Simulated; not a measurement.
trans-[Cr(NCS)2(acac)2]- (C₁₂H₁₄CrN₂O₄S₂⁻). Charge -1, multiplicity 4. Geometry PBE-D4/def2-SVP, basis def2-TZVP.

| run | HOMO (eV) | LUMO (eV) |
| --- | --- | --- |
| A | -1.84 | 0.19 |
| B | -2.90 | 0.92 |
| C | -2.51 | 0.56 |
| D | -2.40 | 0.54 |
| E | -1.37 | -0.05 |

HSE06 is defined as in plane-wave codes, on full-range PBE exchange. Single mean-field runs in def2-TZVP are fitted with def2-universal-jkfit.

HOMO and LUMO are taken over both spins.

Problem. The runs used HSE06, PBE, PBE0, r2SCAN, r2SCANh. Estimate which is which.

Solution. A r2SCAN (0 % exact exchange); B PBE0 (25 % exact exchange); C HSE06 (range-separated); D r2SCANh (10 % exact exchange); E PBE (0 % exact exchange). Exact exchange lowers occupied and raises empty levels; among semilocal functionals meta-GGAs tend to open the gap a little, and such runs are hard to tell apart. The gap grows from 1.33 eV (PBE) to 3.82 eV (PBE0).

Cost: 5 timed runs behind this (inputs of 35 atoms) took 6 to 8.5 s of wall time each (median 7 s), on one NVIDIA H100 GPU, with 4 threads of AMD EPYC 7R13. For example: PBE-D4/def2-TZVP single point, 6 s. The hosts and some GPUs were shared, so the times are rough. The program was a development build.
